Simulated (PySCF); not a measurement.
Compound: C4H9NP2.
Bonds: C1–P2, P2–C3, C3–P4, P2–C5, C5–C6, C6–N7 (triple). Hydrogens: H8, H9, H10 on C1; H11, H12 on C3; H13, H14 on P4; H15, H16 on C5.

The same species was optimised twice, with GFN2-xTB and with PBE0-D3(BJ)/def2-SVP (PySCF), and the same property calculations (PySCF, gas phase) were run on both structures.

```json
{"coordinate": "C5–C6 (Å)", "GFN2-xTB": "1.432", "PBE0-D3(BJ)/def2-SVP": "1.450", "change": "+0.018"}
{"coordinate": "C6≡N7 (Å)", "GFN2-xTB": "1.144", "PBE0-D3(BJ)/def2-SVP": "1.158", "change": "+0.014"}
{"coordinate": "C3–P4 (Å)", "GFN2-xTB": "1.865", "PBE0-D3(BJ)/def2-SVP": "1.870", "change": "+0.005"}
{"coordinate": "P2–C3 (Å)", "GFN2-xTB": "1.859", "PBE0-D3(BJ)/def2-SVP": "1.857", "change": "-0.002"}
{"coordinate": "P2–C5 (Å)", "GFN2-xTB": "1.883", "PBE0-D3(BJ)/def2-SVP": "1.882", "change": "-0.001"}
{"coordinate": "C1–P2 (Å)", "GFN2-xTB": "1.845", "PBE0-D3(BJ)/def2-SVP": "1.845", "change": "0.000"}
{"coordinate": "P2–C3–P4 (°)", "GFN2-xTB": "107.0", "PBE0-D3(BJ)/def2-SVP": "111.0", "change": "+4.0"}
{"coordinate": "P2–C5–C6 (°)", "GFN2-xTB": "109.9", "PBE0-D3(BJ)/def2-SVP": "111.9", "change": "+2.0"}
{"coordinate": "C1–P2–C3 (°)", "GFN2-xTB": "98.5", "PBE0-D3(BJ)/def2-SVP": "100.2", "change": "+1.7"}
{"coordinate": "C3–P2–C5 (°)", "GFN2-xTB": "97.2", "PBE0-D3(BJ)/def2-SVP": "98.1", "change": "+0.9"}
{"coordinate": "C5–C6–N7 (°)", "GFN2-xTB": "178.6", "PBE0-D3(BJ)/def2-SVP": "178.0", "change": "-0.6"}
{"coordinate": "C1–P2–C5 (°)", "GFN2-xTB": "97.3", "PBE0-D3(BJ)/def2-SVP": "97.6", "change": "+0.3"}
{"coordinate": "C1–P2–C3–P4 (°)", "GFN2-xTB": "74", "PBE0-D3(BJ)/def2-SVP": "73", "change": "-1"}
{"coordinate": "C1–P2–C5–C6 (°)", "GFN2-xTB": "166", "PBE0-D3(BJ)/def2-SVP": "169", "change": "+3"}
```

Rotational constants: A = 2692, B = 1050, C = 810.9 MHz (GFN2-xTB) against A = 2628, B = 1010, C = 780.1 MHz (PBE0-D3(BJ)/def2-SVP). Point groups within 0.08 Å: C1 and C1.

On the GFN2-xTB structure: lowest singlet, TDDFT (eV) 5.94 [B3LYP/def2-SVPD]; lowest triplet, Tamm–Dancoff (eV) 5.08 [B3LYP/def2-SVPD]; isotropic polarisability (au) 104.1 [B3LYP/def2-SVPD]; HOMO (eV) -7.14 [B3LYP/def2-SVPD]; LUMO (eV) -0.36 [B3LYP/def2-SVPD]; dipole (D) 3.82 [B3LYP/def2-SVPD]; HOMO (eV) -7.37 [PBE0/pcSseg-1]; LUMO (eV) -0.09 [PBE0/pcSseg-1]; dipole (D) 3.56 [PBE0/pcSseg-1]; GIAO shielding of C1 (ppm) 169.1 [PBE0/pcSseg-1]; GIAO shielding of P2 (ppm) 363.9 [PBE0/pcSseg-1]; GIAO shielding of C3 (ppm) 167.2 [PBE0/pcSseg-1]; GIAO shielding of P4 (ppm) 511.5 [PBE0/pcSseg-1]; GIAO shielding of C5 (ppm) 164.9 [PBE0/pcSseg-1]; GIAO shielding of C6 (ppm) 65.6 [PBE0/pcSseg-1]; GIAO shielding of N7 (ppm) -34.0 [PBE0/pcSseg-1].

Question: What do these properties become on the PBE0-D3(BJ)/def2-SVP structure?

Answer: 
| property | level | on GFN2-xTB | on PBE0-D3(BJ)/def2-SVP | change |
| --- | --- | --- | --- | --- |
| lowest singlet, TDDFT (eV) | B3LYP/def2-SVPD | 5.94 | 5.80 | -0.14 |
| lowest triplet, Tamm–Dancoff (eV) | B3LYP/def2-SVPD | 5.08 | 5.02 | -0.06 |
| isotropic polarisability (au) | B3LYP/def2-SVPD | 104.1 | 106.3 | +2.2 |
| HOMO (eV) | B3LYP/def2-SVPD | -7.14 | -7.05 | +0.09 |
| LUMO (eV) | B3LYP/def2-SVPD | -0.36 | -0.41 | -0.05 |
| dipole (D) | B3LYP/def2-SVPD | 3.82 | 3.90 | +0.08 |
| energy, GFN2-xTB geometry as zero (kcal/mol) | B3LYP/def2-SVPD | 0.0 | -2.5 | -2.5 |
| HOMO (eV) | PBE0/pcSseg-1 | -7.37 | -7.28 | +0.09 |
| LUMO (eV) | PBE0/pcSseg-1 | -0.09 | -0.12 | -0.03 |
| dipole (D) | PBE0/pcSseg-1 | 3.56 | 3.66 | +0.10 |
| energy, GFN2-xTB geometry as zero (kcal/mol) | PBE0/pcSseg-1 | 0.0 | -1.8 | -1.8 |
| GIAO shielding of C1 (ppm) | PBE0/pcSseg-1 | 169.1 | 168.7 | -0.4 |
| GIAO shielding of P2 (ppm) | PBE0/pcSseg-1 | 363.9 | 359.5 | -4.4 |
| GIAO shielding of C3 (ppm) | PBE0/pcSseg-1 | 167.2 | 166.2 | -1.0 |
| GIAO shielding of P4 (ppm) | PBE0/pcSseg-1 | 511.5 | 489.7 | -21.8 |
| GIAO shielding of C5 (ppm) | PBE0/pcSseg-1 | 164.9 | 162.5 | -2.4 |
| GIAO shielding of C6 (ppm) | PBE0/pcSseg-1 | 65.6 | 63.0 | -2.6 |
| GIAO shielding of N7 (ppm) | PBE0/pcSseg-1 | -34.0 | -41.5 | -7.5 |

The heavy atoms differ by 0.054 Å rms after alignment. Among bonds between heavy atoms C5–C6 changes most (+0.018 Å). Changes are differences of the printed values. Neither structure is proved a minimum here.

Shape of the structure used: `[CH3:1][P:2]([CH2:3][PH2:4])[CH2:5][C:6]#[N:7]`: C1–P2–C3–P4 73°, C1–P2–C5–C6 169°, H–P4–C3–P2 74°, H–P4–C3–P2 169°.

Wall time of the runs with 16 atoms in the input: PBE0/pcSseg-1 NMR shielding (2 runs), 23 to 25 s each; PBE0-D3(BJ)/def2-SVP geometry optimisation, 79 s; TDDFT B3LYP/def2-SVPD (2 runs), 1.8 to 2.5 min each. They ran on one thread of Arm Neoverse V1 (where recorded). The times give a sense of scale, and aren't a controlled comparison. Some hosts were shared with other jobs.
